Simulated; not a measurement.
Species: Se. Configuration: [Ar] 3d10 4s2 4p3.5 5s0.5 (fractional occupations, a model configuration).

Calculated with a radial shooting solver on a logarithmic mesh with Libxc functionals: scalar-relativistic Kohn-Sham, SOGGA, spin-polarised, spherical densities, point nucleus; open shells are filled with parallel spins first.

Energy parts (hartree):
total: -2427.98091
kinetic: 2477.54464
electron-nucleus: -5852.70109
Hartree: 1032.99259
exchange-correlation: -85.81705

Orbitals (lengths in bohr, moments of r in powers of bohr; r(max) is where P^2 peaks; r(90%) holds 90 % of the orbital's charge):
orbital  occ.  eigenvalue (hartree)   r(max)       <r^4>     <r^2>  r(90%)
1s up       1             -459.2808  0.02881  0.00001767  0.002619  0.0789
1s down     1             -459.2758  0.02881  0.00001766  0.002619  0.0789
2s up       1             -59.10444   0.1646    0.003554   0.04533   0.303
2s down     1             -59.10179   0.1646    0.003554   0.04533   0.303
2p up       3             -52.01219   0.1317    0.002585   0.03589   0.279
2p down     3             -52.00771   0.1318    0.002585   0.03589   0.279
3s up       1              -7.92361   0.5025      0.2311    0.3802   0.857
3s down     1              -7.91743   0.5026      0.2303    0.3799   0.856
3p up       3              -5.70625   0.5005      0.2860    0.4087   0.903
3p down     3              -5.69913   0.5006      0.2841    0.4079   0.902
3d up       5              -2.04473   0.4525      0.5687    0.5006    1.05
3d down     5              -2.03439   0.4524      0.5477    0.4943    1.04
4s up       1              -0.74715    1.510       20.94     3.605    2.64
4s down     1              -0.66772    1.495       21.26     3.601    2.65
4p up       3              -0.34048    1.784       56.08     5.636    3.36
4p down   0.5              -0.26077    1.778       65.83     5.968    3.49
5s up     0.5              -0.05323    5.356        4017     48.82    9.88

The highest occupied level is 5s up at -1.448 eV. Spin moment in Bohr magnetons: 3.

Run on one thread of a shared host, so times are rough (Intel(R) Xeon(R) Platinum 8259CL CPU @ 2.50GHz): 0.49 s of CPU time, 0.49 s wall, 14 iterations on 2725 mesh points.
